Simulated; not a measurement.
Species: cubic cage (HSiO1.5)7(vinylSiO1.5) (charge 0, multiplicity 1).

Method: PBE-D3(BJ)/def2-SVP run with an electronic-structure code. No frequencies were computed at this level.

Input:
```yaml
crystal:
  periodic: [false, false, false]
  atoms:
    - { symbol: Si, position_ang: [1.64431, 0.154906, 1.144872] }
    - { symbol: Si, position_ang: [-0.587051, 2.291711, 0.984221] }
    - { symbol: Si, position_ang: [-2.733557, 0.088317, 1.034865] }
    - { symbol: Si, position_ang: [-0.523032, -2.046578, 1.16832] }
    - { symbol: Si, position_ang: [1.678201, 0.031357, -1.943546] }
    - { symbol: Si, position_ang: [-0.532148, 2.167024, -2.088056] }
    - { symbol: Si, position_ang: [-2.672924, -0.042076, -2.038125] }
    - { symbol: Si, position_ang: [-0.462717, -2.178489, -1.903058] }
    - { symbol: O, position_ang: [0.751006, 1.487404, 1.392392] }
    - { symbol: O, position_ang: [0.790397, -1.174067, 1.508611] }
    - { symbol: O, position_ang: [2.141428, 0.104927, -0.399621] }
    - { symbol: O, position_ang: [-1.91838, 1.448649, 1.339836] }
    - { symbol: O, position_ang: [-0.568082, 2.723668, -0.572367] }
    - { symbol: O, position_ang: [-1.876813, -1.214075, 1.456746] }
    - { symbol: O, position_ang: [-3.196846, 0.013527, -0.511143] }
    - { symbol: O, position_ang: [-0.487674, -2.607178, -0.345941] }
    - { symbol: O, position_ang: [0.822038, 1.333301, -2.369589] }
    - { symbol: O, position_ang: [0.864962, -1.329356, -2.25482] }
    - { symbol: O, position_ang: [-1.846546, 1.290644, -2.426111] }
    - { symbol: O, position_ang: [-1.80283, -1.374908, -2.313422] }
    - { symbol: H, position_ang: [-0.618571, 3.502707, 1.76822] }
    - { symbol: H, position_ang: [-3.927865, 0.104544, 1.844149] }
    - { symbol: H, position_ang: [-0.521686, -3.188507, 2.051164] }
    - { symbol: H, position_ang: [2.873482, 0.016512, -2.751803] }
    - { symbol: H, position_ang: [-0.534057, 3.307552, -2.971665] }
    - { symbol: H, position_ang: [-3.833682, -0.097317, -2.893209] }
    - { symbol: H, position_ang: [-0.426935, -3.389293, -2.686801] }
    - { symbol: C, position_ang: [3.150162, 0.229713, 2.255119] }
    - { symbol: C, position_ang: [3.431236, -0.650653, 3.203025] }
    - { symbol: H, position_ang: [3.830675, 1.056947, 2.101996] }
    - { symbol: H, position_ang: [2.783489, -1.489994, 3.391168] }
    - { symbol: H, position_ang: [4.310408, -0.571318, 3.823773] }
basis:
  gaussian: { orbitals: def2-svp }
hamiltonian:
  xc: pbe
  dispersion: d3bj
relax:
  max_steps: 150
  f_tol: 0.02
scf:
  lower_state_search: "off"
```

Output:

```
Functional definition: PBE
these checks for a lower state are left out or cut short: stability, starts, cluster_reference, orbital_swaps, neighbouring_geometries, increment
4180 factors; their error is unknown
mean field evaluation 1: about -89694.5673 eV, gradient 1.8e2 eV
mean field evaluation 2: about -89574.8539 eV, gradient 3.1e2 eV
mean field evaluation 4: about -89750.4047 eV, gradient 1.2e1 eV
mean field evaluation 8: about -89750.7658 eV, gradient 1.8e-1 eV
mean field evaluation 16: about -89750.4580 eV, gradient 2.7e-3 eV
mean field -89750.45800504 eV, -3298.2684966400 hartree, gradient 6.5e-6 eV, S^2 0.000000; 0 other end points of the search recorded, 0 dependent functions left out
reference -89750.45807314 eV, -3298.2684991423 hartree; 115, 115 occupied and 275, 275 virtual orbitals, 4180 factors
relax step   1: F+E_penalty+E_count = -89752.10005119 eV  Δ(F+E_penalty+E_count) = +0.000e0 eV  max|allowed force component| = 2.145e0 eV/Å  Δτ_max = 0.0000 Å  (23 SCF iters, accepted)
these checks for a lower state are left out or cut short: stability, starts, cluster_reference, orbital_swaps, neighbouring_geometries, increment
4180 factors; their error is unknown
mean field evaluation 32: about -89751.4813 eV, gradient 1.6e-6 eV
mean field -89751.48134048 eV, -3298.3061035237 hartree, gradient 1.7e-6 eV, S^2 0.000000; 0 other end points of the search recorded, 0 dependent functions left out
reference -89751.48140941 eV, -3298.3061060565 hartree; 115, 115 occupied and 275, 275 virtual orbitals, 4180 factors
relax step   2: F+E_penalty+E_count = -89753.07937577 eV  Δ(F+E_penalty+E_count) = -9.793e-1 eV  max|allowed force component| = 1.157e0 eV/Å  Δτ_max = 0.0791 Å  (21 SCF iters, accepted)
these checks for a lower state are left out or cut short: stability, starts, cluster_reference, orbital_swaps, neighbouring_geometries, increment
4180 factors; their error is unknown
mean field -89751.82196986 eV, -3298.3186214224 hartree, gradient 1.9e-6 eV, S^2 0.000000; 0 other end points of the search recorded, 0 dependent functions left out
reference -89751.82203925 eV, -3298.3186239723 hartree; 115, 115 occupied and 275, 275 virtual orbitals, 4180 factors
relax step   3: F+E_penalty+E_count = -89753.37377425 eV  Δ(F+E_penalty+E_count) = -2.944e-1 eV  max|allowed force component| = 2.968e-1 eV/Å  Δτ_max = 0.0634 Å  (21 SCF iters, accepted)
these checks for a lower state are left out or cut short: stability, starts, cluster_reference, orbital_swaps, neighbouring_geometries, increment
4180 factors; their error is unknown
mean field -89751.83040044 eV, -3298.3189312404 hartree, gradient 1.6e-6 eV, S^2 0.000000; 0 other end points of the search recorded, 0 dependent functions left out
reference -89751.83046989 eV, -3298.3189337926 hartree; 115, 115 occupied and 275, 275 virtual orbitals, 4180 factors
relax step   4: F+E_penalty+E_count = -89753.38463206 eV  Δ(F+E_penalty+E_count) = -1.086e-2 eV  max|allowed force component| = 4.431e-2 eV/Å  Δτ_max = 0.0174 Å  (22 SCF iters, accepted)
these checks for a lower state are left out or cut short: stability, starts, cluster_reference, orbital_swaps, neighbouring_geometries, increment
4180 factors; their error is unknown
mean field -89751.83041058 eV, -3298.3189316133 hartree, gradient 1.5e-6 eV, S^2 0.000000; 0 other end points of the search recorded, 0 dependent functions left out
reference -89751.83048004 eV, -3298.3189341657 hartree; 115, 115 occupied and 275, 275 virtual orbitals, 4180 factors
relax step   5: F+E_penalty+E_count = -89753.38525032 eV  Δ(F+E_penalty+E_count) = -6.183e-4 eV  max|allowed force component| = 2.292e-2 eV/Å  Δτ_max = 0.0189 Å  (23 SCF iters, accepted)
these checks for a lower state are left out or cut short: stability, starts, cluster_reference, orbital_swaps, neighbouring_geometries, increment
4180 factors; their error is unknown
mean field -89751.83020671 eV, -3298.3189241210 hartree, gradient 1.5e-6 eV, S^2 0.000000; 0 other end points of the search recorded, 0 dependent functions left out
reference -89751.83027617 eV, -3298.3189266737 hartree; 115, 115 occupied and 275, 275 virtual orbitals, 4180 factors
relax step   6: F+E_penalty+E_count = -89753.38545383 eV  Δ(F+E_penalty+E_count) = -2.035e-4 eV  max|allowed force component| = 6.349e-3 eV/Å  Δτ_max = 0.0135 Å  (23 SCF iters, accepted)
Total energy: -89753.38552330 eV, -3298.3760809514 hartree
Atom 0 at     1.710354     0.177621     1.186312 Å, force    -0.002385    -0.001330    -0.000832 eV/Å
Atom 1 at    -0.595781     2.388750     1.025181 Å, force     0.000911    -0.001157     0.000986 eV/Å
Atom 2 at    -2.808845     0.093486     1.093333 Å, force     0.000341    -0.001459     0.000262 eV/Å
Atom 3 at    -0.511555    -2.114480     1.238106 Å, force     0.000246    -0.000753     0.000191 eV/Å
Atom 4 at     1.756754     0.041234    -2.008687 Å, force     0.000258    -0.001254     0.000887 eV/Å
Atom 5 at    -0.542269     2.245442    -2.159123 Å, force    -0.000079     0.000160    -0.000768 eV/Å
Atom 6 at    -2.751626    -0.054963    -2.092691 Å, force     0.000261    -0.000128    -0.000120 eV/Å
Atom 7 at    -0.451375    -2.259174    -1.948449 Å, force    -0.000623    -0.000589     0.000877 eV/Å
Atom 8 at     0.770397     1.532971     1.410384 Å, force     0.000488     0.000849    -0.002324 eV/Å
Atom 9 at     0.824499    -1.183335     1.552401 Å, force     0.001370     0.001118     0.000088 eV/Å
Atom 10 at     2.182696     0.125167    -0.408984 Å, force    -0.001479     0.002068    -0.000296 eV/Å
Atom 11 at    -1.946157     1.484274     1.369756 Å, force    -0.000530     0.000862    -0.000062 eV/Å
Atom 12 at    -0.581969     2.782880    -0.588768 Å, force     0.000247     0.000288    -0.000161 eV/Å
Atom 13 at    -1.892720    -1.230706     1.500276 Å, force    -0.000064     0.000800    -0.001067 eV/Å
Atom 14 at    -3.242324     0.007217    -0.507520 Å, force    -0.000180     0.000328     0.000200 eV/Å
Atom 15 at    -0.473776    -2.647928    -0.333962 Å, force     0.000118     0.001863    -0.000146 eV/Å
Atom 16 at     0.839590     1.363486    -2.421975 Å, force     0.000246     0.000930     0.000234 eV/Å
Atom 17 at     0.893959    -1.349929    -2.292436 Å, force     0.000272     0.000264    -0.000692 eV/Å
Atom 18 at    -1.877072     1.305897    -2.466651 Å, force    -0.000017    -0.000087     0.000327 eV/Å
Atom 19 at    -1.822680    -1.408722    -2.341395 Å, force    -0.000144    -0.000376    -0.000304 eV/Å
Atom 20 at    -0.633641     3.634399     1.823968 Å, force     0.000128     0.000397    -0.000483 eV/Å
Atom 21 at    -4.032650     0.108269     1.925480 Å, force     0.000020     0.000213     0.000154 eV/Å
Atom 22 at    -0.507754    -3.284616     2.145252 Å, force     0.000812    -0.000172     0.000789 eV/Å
Atom 23 at     2.981290     0.026700    -2.840215 Å, force     0.000193     0.000516     0.000165 eV/Å
Atom 24 at    -0.552203     3.411931    -3.070018 Å, force    -0.000607    -0.000084    -0.000310 eV/Å
Atom 25 at    -3.944373    -0.119242    -2.966510 Å, force    -0.000065    -0.000396     0.000342 eV/Å
Atom 26 at    -0.411028    -3.505707    -2.745261 Å, force     0.000430    -0.000333     0.000419 eV/Å
Atom 27 at     3.191685     0.242295     2.286850 Å, force     0.006349     0.001040     0.003320 eV/Å
Atom 28 at     3.442101    -0.696089     3.221021 Å, force    -0.006340    -0.005065     0.000191 eV/Å
Atom 29 at     3.895705     1.086256     2.170436 Å, force    -0.001121     0.000806     0.000260 eV/Å
Atom 30 at     2.762630    -1.553083     3.366379 Å, force     0.000276    -0.000786     0.000691 eV/Å
Atom 31 at     4.328534    -0.650699     3.876709 Å, force     0.000667     0.001468    -0.002816 eV/Å
Dipole moment:     0.172766    -0.024519     0.153793 e Å
Checks for a lower state left out: stability, starts, cluster_reference, orbital_swaps, neighbouring_geometries, increment
```

Cost: about 2.3 core-minutes (a rough figure).
